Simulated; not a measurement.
Starting geometry of a relaxation: [BHF]+, start shape: linear.

```xyz
3

B      0.0000     0.0000     0.0886
H      0.0000     0.0000     1.2637
F      0.0000     0.0000    -1.3523
```
Charge +1, spin multiplicity 1.

### Question
Does this structure survive relaxation with PBE/6-31G, restricted, and what comes out?

### Answer
After 6 energy evaluations the energy has fallen by 15.2 kcal/mol and the intended bonds are there, in a shape that is linear. The end point (C∞v): minimum.

Final distances B1–H2 1.187 Å, B1–F3 1.264 Å; angles at B1 180°.

Bonds are judged by distance (1.2 times the sum of covalent radii, 1.32 for bridging hydrogen, 1.5 where pieces are held stiffly; atoms across a flat four-ring of two O, N, S or halogen bridges, and doubly bridged s-block atoms, are not joined).

The first relaxation and Hessian took about 7 core-seconds (a rough figure).
